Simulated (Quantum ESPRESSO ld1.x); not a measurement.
All-electron atom: Po in [Xe] 4f14 5d9 6s2 6p4 7s1 (not the ground configuration). All-electron calculation, non-relativistic Kohn-Sham, LDA (Slater exchange, Perdew-Wang correlation), spin-unpolarised, spherical densities, point nucleus; relativity is left out, which matters for an element this heavy. Program: ld1.x of Quantum ESPRESSO 7.5.

Normalised radial functions P(r) = r R(r), r in bohr:

r	5s	7s	6d
0.0009969	0.0532	0.0063	0.0000
0.001406	0.0724	0.0086	0.0000
0.001968	0.0964	0.0114	0.0000
0.002776	0.1266	0.0150	0.0000
0.003884	0.1600	0.0189	0.0001
0.005479	0.1937	0.0229	0.0001
0.007729	0.2170	0.0256	0.0004
0.01082	0.2129	0.0252	0.0010
0.01526	0.1577	0.0186	0.0024
0.02152	0.0306	0.0036	0.0058
0.03011	-0.1537	-0.0182	0.0125
0.04248	-0.3253	-0.0385	0.0250
0.05992	-0.3199	-0.0377	0.0433
0.08384	-0.0227	-0.0023	0.0602
0.1183	0.4098	0.0487	0.0577
0.1655	0.4357	0.0504	0.0154
0.2334	-0.2104	-0.0274	-0.0570
0.3293	-0.7328	-0.0843	-0.0902
0.4608	-0.1629	-0.0045	-0.0232
0.65	0.9576	0.1173	0.1025
0.9168	1.2426	0.0654	0.1515
1.283	0.6866	-0.1261	0.0507
1.81	0.1778	-0.2046	-0.1466
2.553	0.0197	-0.0251	-0.3259
3.572	0.0008	0.2630	-0.4101
5.039	0.0000	0.4382	-0.3988
7.051	0.0000	0.3970	-0.3212
9.946	0.0000	0.2117	-0.1941
14.03	0.0000	0.0590	-0.0759
19.63	0.0000	0.0079	-0.0179
27.69	0.0000	0.0004	-0.0022

5s: eigenvalue -146.85 eV, 4 radial nodes at r = 0.0229, 0.0854, 0.213, 0.484 bohr, <r> = 0.898 bohr, 90 % of the charge inside 1.27 bohr. 7s: eigenvalue -1.941 eV, 6 radial nodes at r = 0.0229, 0.0851, 0.211, 0.466, 1.04, 2.63 bohr, <r> = 6.45 bohr, 90 % of the charge inside 9.44 bohr. 6d (empty): eigenvalue -0.826 eV, 3 radial nodes at r = 0.179, 0.492, 1.41 bohr, <r> = 5.83 bohr, 90 % of the charge inside 9.53 bohr.

Cost: the calculation behind this took 1.2 s on one thread (processor not recorded).
